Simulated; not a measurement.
A set of 12 reactions (group exchange), with CCSD(T)/CBS values in kJ/mol:

```csv
reaction,ΔE
`BC(C)(F)Cl` + `N[SiH3]` → `BC(F)(Cl)[SiH2]N` + CH₄,-24.2
`N=C[S][SnH3]` + `CCCC` → `CC[CH2][SnH3]` + `CSC=N`,73.9
`OC[SiH2]O` + `[CH3][AlH][SiH3]` → `[CH3][Al]([SiH3])[CH2]O` + `O[SiH3]`,2.4
`C#CBBC` + `COC` → `CBCOC` + `BC#C`,-14.7
`FB[Si](Cl)(Cl)Cl` + `C[SiH](O)S` → `C[Si](O)(S)BF` + `Cl[SiH](Cl)Cl`,7.4
`[CH3][GeH2][Br]` + `FCCI` → `F[CH2][GeH2][Br]` + `CCI`,35.1
`[CH3][Zn][CH2]Cl` + `CN([SiH3])[SiH3]` → `[CH3][Zn][N]([SiH3])[SiH3]` + `CCCl`,-122.7
`CB[Te]C` + `CC=N` → `C[Te]C(C)=N` + `BC`,97.3
`F[SiH2][AlH][GeH3]` + `CCC(=O)O` → `O=C(O)[CH2][GeH3]` + `[CH3][AlH][SiH2]F`,0.6
`CC(Cl)[SiH2]N` + GeH₄ → `N[SiH2][GeH3]` + `CCCl`,-14.7
`F[SiH2][AlH][GeH3]` + `CCF` → `[F][AlH][GeH3]` + `CC[SiH2]F`,-275.2
`CC[Si]1(F)C=N1` + `NCS` → `N[Si]1(F)C=N1` + `CCCS`,-105.3
```

Calculated with an electronic-structure code (gas phase, PBE0-D4/def2-TZVP geometries, no zero-point term in ΔE). CCSD(T)/CBS adds triple-zeta CCSD(T) − MP2 to the extrapolated MP2 energy (def2 sets, frozen cores). This one scheme is used for every species. DFT in def2-TZVPP. B3LYP here is the variant with VWN-RPA as its local correlation; programs differ in this. def2 core potentials past Kr. For Br, Ge, I, Sn, Te outer-core shells are correlated without core-valence functions, which leaves a few kJ/mol of doubt a bond. Scalar relativity is left out up to krypton. One conformer a species, not always the lowest. Close contacts that the SMILES don't draw, and that count in the energies: Cl···B 2.08 Å in `BC(C)(F)Cl`; Cl···B 2.10 Å in `BC(F)(Cl)[SiH2]N`.

Question: Give the mean, mean absolute and largest difference (level minus CCSD(T)/CBS, kJ/mol) for: PBE-D4, r2SCAN-D4, B3LYP-D4, B2PLYP, r2SCAN, PBE0, HF/def2-TZVPP, MP2/def2-TZVPP, CCSD/def2-TZVPP, CCSD(T)/def2-TZVPP, HF/def2-QZVPP, HF/CBS(def2), MP2/CBS(def2), CCSD/CBS(def2). (Estimate.)

Answer: the program gave:
```csv
level,mean,mean absolute,largest
PBE-D4,5.1,7.9,29.1
r2SCAN-D4,1.7,3.0,9.7
B3LYP-D4,1.5,4.1,11.3
B2PLYP,0.5,1.9,3.4
r2SCAN,2.0,3.4,10.0
PBE0,4.9,7.1,23.8
HF/def2-TZVPP,2.3,5.5,13.4
MP2/def2-TZVPP,-2.7,4.2,-15.6
CCSD/def2-TZVPP,0.9,1.4,4.0
CCSD(T)/def2-TZVPP,0.9,1.2,4.4
HF/def2-QZVPP,1.9,5.2,13.8
HF/CBS(def2),1.8,5.2,13.8
MP2/CBS(def2),-3.5,4.6,-20.0
CCSD/CBS(def2),0.1,0.9,-2.5
```

The largest T1 diagnostic in the set is 0.015, for `N=C[S][SnH3]` (customary mark 0.02).

CCSD(T)/CBS is a level of theory with its own doubt, and the functionals carry their triple-zeta basis error, so these figures describe this set and don't rank the functionals.

Wall-clock times of runs on species here (5 to 14 atoms): PBE-D4/def2-TZVPP single point (46 runs), 0.3 to 15 s each on 2 to 4 threads, plus one NVIDIA H100 GPU for 3 of the runs; r2SCAN-D4/def2-TZVPP single point (46 runs), 0.6 to 23 s each on 2 to 4 threads, plus one NVIDIA H100 GPU for 3 of the runs; CCSD(T)/def2-QZVPP single point (6 runs), 4.8 to 49 s each on 2 to 4 threads, plus one NVIDIA H100 GPU for 3 of the runs; PBE0-D4/def2-TZVP vibrational analysis (32 runs), 1.7 s to 7.4 min each on 2 to 4 threads, plus one NVIDIA H100 GPU for 2 of the runs. They ran on various AMD EPYC, Arm Neoverse and Intel Xeon processors (where recorded). Some hosts and some GPUs were shared with other jobs. The program was a development build.
